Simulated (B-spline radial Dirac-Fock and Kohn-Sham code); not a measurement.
## The Fm atom: differential elastic cross section for electrons at 2 keV

Calculated with a radial atomic solver, using relativistic (Dirac) partial waves in the static field of the Dirac-Fock atom with Furness-McCarthy exchange, without polarisation or absorption potentials.

```
θ (°)  dσ/dΩ (a₀²/sr)  Sherman function
    0             327             0.000
    1             295             0.000
    2             223             0.000
    3             152             0.000
    5            67.4            -0.001
    7            33.0            -0.001
   10            12.9            -0.003
   15            3.83            -0.004
   20            1.80             0.008
   25            1.05             0.027
   30           0.672             0.037
   40           0.308            -0.019
   50           0.164            -0.136
   60           0.125            -0.045
   70           0.114             0.161
   80          0.0758             0.293
   90          0.0248             0.188
  100          0.0267            -0.538
  110          0.0931            -0.185
  120           0.140            -0.036
  130          0.0913             0.066
  140         0.00840             0.258
  150          0.0593            -0.237
  160           0.327            -0.081
  170           0.671            -0.032
  180           0.830             0.000
```

Task: What integrated cross sections go with this distribution?

Result: The total elastic cross section is 8.77 a₀², the first transport cross section 1.54 a₀² and the second, weighted with (3/2) sin²θ, 1.51 a₀². The mean deflection is ⟨1 − cos θ⟩ = 0.176, and 7.4 % of the collisions scatter beyond 90°.

On this grid of angles the cross section has minima near 90°, 140°.
